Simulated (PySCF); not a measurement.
**How methods differ on the ionisation energy of Lr⁹⁶⁺**

Lr⁹⁶⁺ [He] 2s2 2p3 [2p1/2^2 2p3/2^1, M_J = 3/2] → Lr⁹⁷⁺ [He] 2s2 2p2 [2p1/2^2, M_J = 0], as a difference of total energies. Calculation: PySCF 2.14, in an even-tempered Gaussian basis (16 s from 110 bohr⁻², ratio 2.4; 14 p from 140 bohr⁻², ratio 2.4; 5 d from 450 bohr⁻², ratio 2.6; 4 f from 670 bohr⁻², ratio 2.6); the two-component X2C-1e Hamiltonian. Correlated levels: nothing frozen; the 26 highest virtual spinors dropped. "Screened" scales the spin-orbit matrix elements by Boettger's factors to mimic the two-electron term; Breit and QED terms are absent.

| method | ionisation energy (eV) |
| --- | --- |
| GHF (spin-free) | 35772.4 |
| GMP2 (spin-free) | 35773.1 |
| GHF (screened spin-orbit) | 33936.0 |
| GMP2 (screened spin-orbit) | 33937.0 |

For this ion Breit and QED terms and the two-electron picture change, all absent here, outweigh the correlation shift from GHF to GMP2.

The spin-free rows relax to the high-spin LS determinant and lack the spin-orbit shift.

The labels give the starting determinants; with spin-orbit coupling the two ends relaxed to ⟨J²⟩ = 3.75, ⟨L²⟩ = 2.69, ⟨S²⟩ = 1.47 and ⟨J²⟩ = 0.00, ⟨L²⟩ = 1.33, ⟨S²⟩ = 1.33.

For comparison: 33900 ± 400 eV (theoretical estimate listed by NIST; NIST Atomic Spectra Database, ionization energies).
